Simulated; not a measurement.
1-butyl-3-methylimidazolium nonaflate, `CCCCn1cc[n+](C)c1.O=S(=O)([O-])C(F)(F)C(F)(F)C(F)(F)C(F)(F)F`. Total charge 0; singlet. Geometry PBE-D4/def2-SVP.

Cartesian coordinates in Å:
```
C -5.677 -0.439 -0.244
C -4.490 0.320 0.351
C -3.233 0.255 -0.523
C -2.034 1.031 0.018
N -1.550 0.515 1.308
C -1.691 1.111 2.544
C -0.933 0.384 3.433
N -0.348 -0.644 2.720
C 0.688 -1.559 3.197
C -0.722 -0.538 1.431
H -5.958 -0.033 -1.238
H -6.571 -0.375 0.408
H -5.440 -1.514 -0.383
H -4.766 1.387 0.509
H -4.259 -0.085 1.362
H -2.938 -0.805 -0.692
H -3.453 0.663 -1.533
H -1.160 0.980 -0.667
H -2.285 2.096 0.185
H -2.299 2.008 2.688
H -0.756 0.522 4.503
H 0.372 -2.608 3.036
H 0.845 -1.385 4.276
H 1.610 -1.342 2.613
H -0.331 -1.127 0.594
O 2.336 -0.571 0.818
S 1.699 0.562 0.070
O 0.761 0.119 -1.025
O 1.170 1.670 0.922
C 3.130 1.365 -0.867
F 2.620 2.246 -1.759
F 3.883 2.047 0.032
C 4.106 0.403 -1.616
F 4.804 -0.313 -0.709
F 4.984 1.200 -2.301
C 3.474 -0.584 -2.647
F 2.891 -1.608 -1.986
F 2.552 0.060 -3.401
C 4.517 -1.206 -3.634
F 3.937 -2.228 -4.289
F 4.928 -0.303 -4.536
F 5.586 -1.678 -2.969
```

Single mean-field runs in def2-SVP, def2-TZVP are fitted with def2-universal-jkfit.

(1) Estimate the orbital energies around the gap (eV) with HF/STO-3G, HF/def2-TZVP, PBE-D4/def2-TZVP, PBE0-D4/def2-SVP, PBE0-D4/def2-TZVP.

Answers

(1) 
| orbital | HF/STO-3G | HF/def2-TZVP | PBE-D4/def2-TZVP | PBE0-D4/def2-SVP | PBE0-D4/def2-TZVP |
| --- | --- | --- | --- | --- | --- |
| HOMO−13 | -11.78 | -15.11 | -9.32 | -10.99 | -11.10 |
| HOMO−12 | -11.71 | -14.61 | -9.14 | -10.88 | -10.92 |
| HOMO−11 | -11.66 | -14.34 | -9.07 | -10.53 | -10.53 |
| HOMO−10 | -11.34 | -13.99 | -8.60 | -9.98 | -10.01 |
| HOMO−9 | -10.85 | -13.70 | -8.44 | -9.80 | -9.85 |
| HOMO−8 | -10.47 | -13.69 | -8.05 | -9.58 | -9.69 |
| HOMO−7 | -9.65 | -13.39 | -7.84 | -9.38 | -9.43 |
| HOMO−6 | -8.99 | -13.30 | -7.48 | -8.96 | -9.23 |
| HOMO−5 | -6.17 | -12.65 | -7.40 | -8.84 | -9.04 |
| HOMO−4 | -6.11 | -12.57 | -7.20 | -8.34 | -8.41 |
| HOMO−3 | -5.79 | -12.23 | -6.70 | -8.08 | -8.34 |
| HOMO−2 | -5.23 | -11.84 | -6.65 | -8.02 | -8.27 |
| HOMO−1 | -5.21 | -11.47 | -6.37 | -7.64 | -7.86 |
| HOMO | -5.00 | -10.30 | -5.52 | -6.90 | -7.19 |
| LUMO | 5.07 | 2.40 | -2.21 | -1.18 | -1.27 |
| LUMO+1 | 6.84 | 3.11 | -1.47 | -0.29 | -0.45 |
| LUMO+2 | 10.71 | 3.38 | -0.25 | 1.06 | 0.56 |
| LUMO+3 | 12.12 | 3.47 | -0.01 | 1.37 | 0.89 |
| LUMO+4 | 12.73 | 3.58 | 0.06 | 1.43 | 0.98 |
| LUMO+5 | 13.26 | 4.17 | 0.12 | 1.56 | 1.09 |

Run times: 5 timed runs behind this (inputs of 42 atoms) took 8.5 to 22 s of wall time each (median 16 s), on one NVIDIA H100 GPU, with 2 threads of AMD EPYC 7R13. Among them: PBE0-D4/def2-SVP single point, 13 s; PBE0-D4/def2-TZVP single point, 16 s; PBE-D4/def2-TZVP single point, 22 s. Launch command: `dft run in.yaml --threads 2 --pin off --events-out ev --progress --plain --max-ram 32768MiB --backend cuda --devices 0, --max-vram 18GiB`. Each time covers all that its run computed. The hosts and some GPUs were shared with other jobs. The program was a development build.
